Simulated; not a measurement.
Reaction: GeH3Br (bromogermane, SMILES [GeH3][Br]) → GeH2Br (SMILES [GeH2][Br], doublet) + H (doublet) (the Ge-H bond breaks)
Each species at its own B3LYP-D3(BJ)/def2-TZVP minimum.

Property: bond dissociation energy (electronic), in kcal/mol. UHF or UKS for unpaired electrons; spin-orbit terms are left out. Cores are frozen in correlated methods (noble-gas shells, and filled d and f shells in the p block). No relativity. CBS(X,Y): correlation extrapolated as X^-3, Hartree-Fock from the larger set (Q,5: extrapolated as (X+1)exp(-9√X)). A bracket is a step between two methods taken in the basis named. Double hybrids freeze cores in their MP2 part. For partners of very few electrons the exact lower level stands in for a higher one.

CCSD(T)/CBS(cc-pVQZ,cc-pV5Z) + [CCSDT(Q) - CCSD(T)]/cc-pVTZ + [CCSDTQ - CCSDT(Q)]/cc-pVDZ gives 87.7 kcal/mol.

**Question.** What does PBE/def2-TZVPD give here, and how do the other levels compare?

**Answer.** PBE gives 82.2 kcal/mol, 5.5 kcal/mol below it. Differences of the others: wB97M-V/def2-TZVPD -0.9; B2PLYP/def2-TZVPD -2.4; CCSD(T)/CBS(cc-pVQZ,cc-pV5Z) 0.1 kcal/mol.
